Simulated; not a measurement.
# One reagent, a row of partners

Four-centre ligand exchange: NH₃ meets different compounds of Si. Each row is one chosen step, not always the lowest open to these reactants.

Gas-phase electronic energies, without zero-point energy, by CCSD(T) at an estimated basis limit (MP2 extrapolated from triple and quadruple zeta, plus CCSD(T) − MP2 in triple zeta); the program, def2-TZVPP and QZVPP, frozen cores, on PBE0-D4/def2-TZVP structures. Extrapolation: Hartree–Fock as exp(−7.88 √X), correlation as X^−2.97. All energies, in kcal/mol, count from the separated reactants, without counterpoise correction; the start and end structures are the complexes reached by relaxing down from the saddle, and deeper ones may exist. Brackets give SMILES, or, where every atom is bracketed, only which atoms are joined. Steps whose reference was doubtful or whose search ended elsewhere are left out.

| reactants | products | broken | formed | start structure | saddle | end structure | saddle by PBE-D4/TZ |
| --- | --- | --- | --- | --- | --- | --- | --- |
| CH₆SSi ([CH3][SiH2][SH]) + NH₃ | CH₇NSi ([CH3][SiH2][NH2]) + H₂S | H–N, S–Si | H–S, N–Si | -3.24 | 21.60 | 0.15 | 16.29 |
| Si₂H₆S ([SiH3][SiH2][SH]) + NH₃ | Si₂NH₇ ([NH2][SiH2][SiH3]) + H₂S | H–N, S–Si | H–S, N–Si | -3.17 | 18.70 | 1.60 | 13.33 |
| SiHClF₂ ([F][SiH]([F])[Cl]) + NH₃ | SiNH₃F₂ ([NH2][SiH]([F])[F]) + HCl | Cl–Si, H–N | Cl–H, N–Si | -4.80 | 14.08 | 2.86 | 9.20 |
| SiH₂BrCl ([Cl][SiH2][Br]) + NH₃ | SiNH₄Cl ([NH2][SiH2][Cl]) + HBr | Br–Si, H–N | Br–H, N–Si | -4.89 | 12.40 | 5.02 | 8.21 |
| CH₆OSi ([CH3][O][SiH3]) + NH₃ | SiNH₅ ([NH2][SiH3]) + CH₄O ([CH3][OH]) | H–N, O–Si | H–O, N–Si | -2.63 | ? | 5.65 | 21.66 |
| Si₄H₉ClO₃ ([SiH3][O][Si]([Cl])([O][SiH3])[O][SiH3]) + NH₃ | Si₃NH₈ClO₂ ([NH2][Si]([Cl])([O][SiH3])[O][SiH3]) + SiH₄O ([OH][SiH3]) | H–N, O–Si | H–O, N–Si | -3.33 | 29.55 | 7.49 | 20.50 |

Task: Fit a straight line of the saddle against the PBE-D4 saddle to the 5 complete rows, and use it to predict the missing value.

Result: Means: x̄ = 13.51, ȳ = 19.27. Σ(x − x̄)(y − ȳ) = 137.2 and Σ(x − x̄)² = 103.3, so the slope is 1.329 (correlation 0.99). For x = 21.66: y = 19.27 + 1.329 × (21.66 − (13.51)) = 30.10 kcal/mol. The calculation gives 30.57 kcal/mol, so the line misses by 0.47 kcal/mol (this x lies outside the fitted range).

Above its own start structure that saddle lies 33.20 kcal/mol.

Task: How do the PBE-D4 saddles lie against the coupled-cluster estimate?

Result: All lower, by 4.19 to 9.05 kcal/mol.

T1 diagnostic: at most 0.013. The filled d shells of Br are correlated in sets not built for that, so values that involve them are less sure.

For scale, one of the runs: CCSD(T)/def2-TZVPP, 502 basis functions, launched by `dft run in.yaml --threads 4 --pin off --events-out ev --progress --plain --max-ram 46080MiB --backend cuda --devices 0, --max-vram 37GiB`. Hardware: 4 CPU threads of an AMD EPYC 7R13 and a share of one NVIDIA H100, shared host. Wall time 110 s; peak host memory 2.5 GiB.
